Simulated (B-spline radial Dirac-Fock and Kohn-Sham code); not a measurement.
# X-ray form factors of dubnium in several charge states

Model: Dirac-Fock densities. Program: a B-spline atomic structure program.

Configurations: Db⁹⁵⁺ [He] 2s2 2p6; Db⁹⁶⁺ [He] 2s2 2p5; Db⁹⁷⁺ [He] 2s2 2p4. The first column is f₀ of Db⁹⁵⁺, the others are differences from it.

```
s (Å⁻¹)   Db⁹⁵⁺  Δ Db⁹⁶⁺  Δ Db⁹⁷⁺
      0  10.000   -1.000   -2.000
    0.1   9.999   -1.000   -2.000
    0.2   9.994   -0.999   -1.999
    0.3   9.987   -0.998   -1.997
    0.4   9.977   -0.997   -1.994
    0.5   9.964   -0.995   -1.991
    0.7   9.931   -0.991   -1.982
    0.9   9.886   -0.985   -1.971
    1.1   9.830   -0.978   -1.957
    1.4   9.726   -0.965   -1.930
```

Values without a named source are computed, but for edge energies of neutral atoms, which are taken from tables.
